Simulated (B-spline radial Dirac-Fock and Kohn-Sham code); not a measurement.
**Energy-loss ionisation edge M2 (3p1/2) of Yb**

System: the free ytterbium atom, configuration 1s2 2s2 2p6 3s2 3p6 3d10 4s2 4p6 4d10 4f14 5s2 5p6 6s2. Model: the first Born approximation with generalised oscillator strengths from a Dirac-Hartree-Slater potential (longitudinal and transverse terms; continuum final states only, so no white lines or fine structure). Program: a radial finite-basis atomic code. The edge is taken at 2173.0 eV (tabulated value).

Generalised oscillator strength df/dE of the whole subshell in 10⁻³ per eV, against momentum transfer:

```csv
q (1/a₀),10 eV above,15 eV above,30 eV above,50 eV above
0.0400,0.526,0.514,0.495,0.481
0.0695,0.526,0.514,0.495,0.481
0.121,0.526,0.514,0.495,0.481
0.210,0.526,0.514,0.495,0.482
0.365,0.526,0.514,0.496,0.483
0.634,0.525,0.514,0.498,0.486
1.10,0.521,0.514,0.505,0.496
1.91,0.509,0.514,0.525,0.523
3.33,0.475,0.508,0.566,0.584
5.78,0.389,0.464,0.594,0.645
10.0,0.242,0.308,0.425,0.476
17.5,0.0668,0.0791,0.101,0.112
30.3,0.00342,0.00369,0.00420,0.00447
```

As q goes to zero the values tend to the optical oscillator strength. At 50 eV above the edge the largest value on this grid is at q = 5.78 per a₀; a free electron at rest would take up the loss of 2223 eV at q = 12.8 per a₀, where the Bethe ridge forms once the loss is well above the edge energy.

Values without a named source are computed, but for edge energies of neutral atoms, which are taken from tables.
